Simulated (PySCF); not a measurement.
Theory: delta-SCF UKS SCAN, pcX-2 on the ionised atom, pcseg-1 elsewhere, spin-free X2C (PySCF). Geometries: PBE0-D3(BJ)/def2-SVP; isolated species, one conformer each. Values against the vacuum level.

Question: Rank by computed C 1s binding energy, lowest first.
A. C9 in `[H]/[N:1]=[CH:2]\[c:3]1[cH:4][cH:5][cH:6][n+:7]([AlH3-:8])[cH:9]1`
B. C4 in `[BH2:1][CH2:2][C:3]#[CH:4]`
C. C3 in `[CH3:1][C:2]#[C:3][C:4](=[O:5])[Cl:6]`
D. C6 in `[CH2:1]=[N:2][c:3]1[cH:4][cH:5][cH:6][n+:7]([AlH3-:8])[cH:9]1`

Answer: B (290.11 eV), C (291.22 eV), D (291.90 eV), A (292.33 eV).

The highest is bonded to N (aromatic in the SMILES), C (aromatic in the SMILES) and H, the lowest to C (triple bond) and H; the range is 2.22 eV.

Time and hardware: 4 timed runs behind this (inputs of 9 to 18 atoms) took 12 s to 8.2 min of wall time each, on one thread of Arm Neoverse N1 or Arm Neoverse V2 (where recorded). Some hosts were shared with other jobs.
